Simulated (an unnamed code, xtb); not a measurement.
Ranking isomers of C2H9NSi3

3 gas-phase structures of C2H9NSi3, from a drawn sample of its isomers (lower ones may exist). Each was relaxed with GFN2-xTB; where two conformers were screened, the lower at r2SCAN-D4/def2-SVP is listed:

A. `C=C1[SiH2]N([SiH3])[SiH2]1`, a singlet
B. `N#CC([SiH3])([SiH3])[SiH3]`, a singlet
C. `C#C[SiH2]N([SiH3])[SiH3]`, a singlet

Problem. Make a reasoned guess at their ranking by r2SCAN-D4/def2-SVP single-point energy.

Solution. Calculated order at r2SCAN-D4/def2-SVP: A (0.0), C (95.1), B (123.7) kJ/mol.

Energies above the lowest of each column, in kJ/mol; the last columns are at PBE0-D3(BJ)/def2-SVP geometries:

| structure | GFN2-xTB | HF/STO-3G | r2SCAN-D4/def2-SVP | PBE0-D3(BJ)/def2-SVP | CCSD(T)/def2-SVP + ΔMP2/def2-TZVPP |
| --- | --- | --- | --- | --- | --- |
| A | 0.0 | 0.0 | 0.0 | 0.0 | 0.0 |
| C | 39.5 | 75.9 | 95.1 | 114.2 | 77.3 |
| B | 131.9 | 24.4 | 123.7 | 133.2 | 141.5 |

Every level run on A puts it lowest or level with the lowest. Flexible structures stand in one conformer each, not always the lowest. The ΔMP2 step shifts differences by up to 37.6 kJ/mol, which makes them less sure. ΔMP2 is the change of the MP2 energy from the smaller to the larger basis.

Programs: unnamed code, xtb 6.7.1.

Wall times with 15 atoms in the input: unnamed code (15 runs), 0.16 to 25 s each. They ran on 4 threads of Arm Neoverse V2. Each time covers all that its run computed. The hosts were shared with other jobs. The unnamed code was a development build.
